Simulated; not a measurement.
Values are calculated unless marked as measured or tabulated.
Ionisation ladder of polonium, from Po to Po21+. Each ion is in the ground configuration listed by NIST, and IE = E(next ion) - E(this ion). Level of theory: scalar-relativistic Kohn-Sham, exchange-only LDA, spin-polarised, spherical densities, point nucleus; open shells are filled with parallel spins first (spin-orbit coupling, left out, can overturn this in heavy ions) (a radial shooting solver on a logarithmic mesh with Libxc functionals).

| species | configuration | IE, Delta-SCF (eV) | -e(HOMO) (eV) | HOMO | <r> HOMO (bohr) | IE, NIST (eV) | kind | error (eV) |
|---|---|---|---|---|---|---|---|---|
| Po | [Hg] 6p4 | 7.072 | 3.922 | 6p down | 2.90 | 8.418 | exp. | -1.346 |
| Po+ | [Hg] 6p3 | 16.980 | 13.018 | 6p up | 2.64 | 19 | semi-emp. | -2.320 |
| Po2+ | [Hg] 6p2 | 25.306 | 21.066 | 6p up | 2.49 | 27 | semi-emp. | -1.994 |
| Po3+ | [Hg] 6p1 | 34.030 | 29.641 | 6p up | 2.38 | 36 | theory | -1.970 |
| Po4+ | [Hg] | 58.351 | 52.890 | 6s | 1.89 | 57 | theory | +1.351 |
| Po5+ | [Xe] 4f14 5d10 6s1 | 71.035 | 65.340 | 6s up | 1.84 | 69 | theory | +1.935 |
| Po6+ | [Xe] 4f14 5d10 | 108.55 | 99.567 | 5d | 1.14 | 108 | theory | +0.6 |
| Po7+ | [Xe] 4f14 5d9 | 127.02 | 117.74 | 5d down | 1.11 | 125 | theory | +2.0 |
| Po8+ | [Xe] 4f14 5d8 | 146.04 | 136.51 | 5d down | 1.09 | 146 | theory | -0.1 |
| Po9+ | [Xe] 4f14 5d7 | 165.55 | 155.79 | 5d down | 1.07 | 166 | theory | -0.5 |
| Po10+ | [Xe] 4f14 5d6 | 185.45 | 175.53 | 5d down | 1.05 | 186 | theory | -0.6 |
| Po11+ | [Xe] 4f14 5d5 | 212.22 | 201.70 | 5d up | 1.03 | 209 | theory | +3.2 |
| Po12+ | [Xe] 4f14 5d4 | 233.74 | 223.01 | 5d up | 1.01 | 235 | theory | -1.3 |
| Po13+ | [Xe] 4f14 5d3 | 255.67 | 244.76 | 5d up | 0.998 | 257 | theory | -1.3 |
| Po14+ | [Xe] 4f14 5d2 | 277.97 | 266.89 | 5d up | 0.983 | 281 | theory | -3.0 |
| Po15+ | [Xe] 4f14 5d1 | 300.57 | 289.37 | 5d up | 0.968 | 304 | theory | -3.4 |
| Po16+ | [Xe] 4f14 | 411.59 | 398.97 | 5p | 0.845 | 416 | theory | -4.4 |
| Po17+ | [Kr] 4d10 4f14 5s2 5p5 | 437.47 | 424.82 | 5p down | 0.837 | 444 | theory | -6.5 |
| Po18+ | [Kr] 4d10 4f14 5s2 5p4 | 463.29 | 450.72 | 5p down | 0.828 | 473 | theory | -9.7 |
| Po19+ | [Kr] 4d10 4f14 5s2 5p3 | 496.06 | 482.89 | 5p up | 0.821 | 502 | theory | -5.9 |
| Po20+ | [Kr] 4d10 4f14 5s2 5p2 | 523.10 | 509.91 | 5p up | 0.813 | 560 | theory | -36.9 |
| Po21+ | [Kr] 4d10 4f14 5s2 5p1 | 550.08 | 536.98 | 5p up | 0.805 | 590 | theory | -39.9 |

Reference values: NIST Atomic Spectra Database (exp. = measured, semi-emp. = semi-empirical, theory = theoretical value adopted there). Errors are taken from the NIST values before rounding. The ionisation energy per charge of the ion left behind rises most, in proportion, at Po4+ ([Hg]), from 8.507 to 11.670 eV. Against the entries that are not theoretical the mean signed error is -11.8 % and the largest -16.0 %. Open shells are spherical and high-spin; term and fine-structure splittings are not resolved. Spin-orbit splitting is averaged out at the scalar-relativistic level.

Cost: 23 timed runs behind this took 0.27 to 0.36 s of wall time each (median 0.3 s), on one thread (processor not recorded).
